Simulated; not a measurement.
The numbers below are computed, except where a source is named.
Numerical settings for the neptunium ion Np+, [Rn] 5f4 6d1 7s1. Code: a radial shooting solver on a logarithmic mesh with Libxc functionals. Model: scalar-relativistic Kohn-Sham, SCAN, spin-polarised, spherical densities, finite nucleus; open shells are filled with parallel spins first (spin-orbit coupling, left out, can overturn this in heavy ions); meta-GGA in the generalised Kohn-Sham scheme; Fermi nuclear charge, rms radius 5.7436 fm. The defaults (mesh step 0.008 in ln r, mesh end at 40 bohr or more with all orbitals vanishing there, Anderson mixing 0.5 over 9 steps, residual threshold near 1e-9 with the energy settled to 1e-9 hartree or 1e-11 of itself, here a cap of 54 iterations) give E = -28752.520 hartree and 6d at -8.726 eV in 15 iterations. Run on one thread of a shared host, so times are rough (Arm Neoverse V2): 0.34 s of CPU time, 0.34 s wall, 15 iterations on 2398 mesh points. Changes against that run (0 stands for a change within the tolerance of the run):

| setting | iterations | converged | E (mhartree) | e(6d) (meV) | CPU (s) |
|---|---|---|---|---|---|
| mesh step in ln r 0.03 | 13 | yes | -35.4 | -0.137 | 0.1 |
| mesh step in ln r 0.05 | 12 | yes | -127 | +0.0955 | 0.06 |
| mesh step in ln r 0.003 | 18 | yes | -0.1 | +0.00664 | 1 |
| residual threshold 1e-13 | 40 | yes | 0 | +0.0122 | 0.6 |
| residual threshold 0.01 | 12 | yes | -0.00437 | +0.248 | 0.31 |
| mixing 0.05 | 25 | yes | 0 | +0.0255 | 0.58 |
| linear mixing, mixing 1 | 54 | no | +1.38e+06 | +7.89e+03 | 3.1 |
| linear mixing, mixing 0.8 | 54 | no | +0.648 | +31.9 | 1.4 |
| mixing history 3 | 18 | yes | 0 | +0.0125 | 0.39 |
| iteration cap 3 | 3 | no | +236 | -611 | 0.1 |

Settings that end as converged yet miss the energy by more than 1 mhartree: mesh step in ln r 0.03 (-0.0354 hartree); mesh step in ln r 0.05 (-0.127 hartree). A mesh that ends early acts as a hard wall.
